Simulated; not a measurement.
Basis-set extrapolation for CH9NSi3, SMILES `[SiH3]C1[SiH2]N[SiH2]1` (PBE0-D4/def2-TZVP geometry, frozen core). Multiplicity 1, RHF reference.

|  | def2-TZVPP | def2-QZVPP |
| --- | --- | --- |
| HF | -964.485612 | -964.517781 |
| MP2 correlation | -0.751724 | -0.805013 |
| CCSD(T) correlation | -0.847408 | not run |

Energies in hartree. Use E(X) = E(∞) + A·exp(−7.88·√X) for Hartree–Fock and E(X) = E(∞) + B·X^(−2.97) for correlation, with X = 3 and 4, and add CCSD(T) minus MP2 of the smaller set to the MP2 limit.

Q: What is the CCSD(T) energy at the basis-set limit?

A: HF limit: -964.517781 + (-0.032169) × 0.13774 = -964.52221. MP2 limit: -0.805013 + (-0.053289) × 0.74074 = -0.84449. Higher-order term: -0.847408 − (-0.751724) = -0.09568. Total: -965.46238 hartree, 81.2 kcal/mol below CCSD(T)/def2-TZVPP.

Wall-clock times of runs on this molecule (14 atoms): PBE0-D4/def2-TZVPP single point, 6 s; CCSD(T)/def2-TZVPP single point, 16 min. They ran on 4 threads of Arm Neoverse V1. The hosts were shared, so the times are rough. The program was a development build.
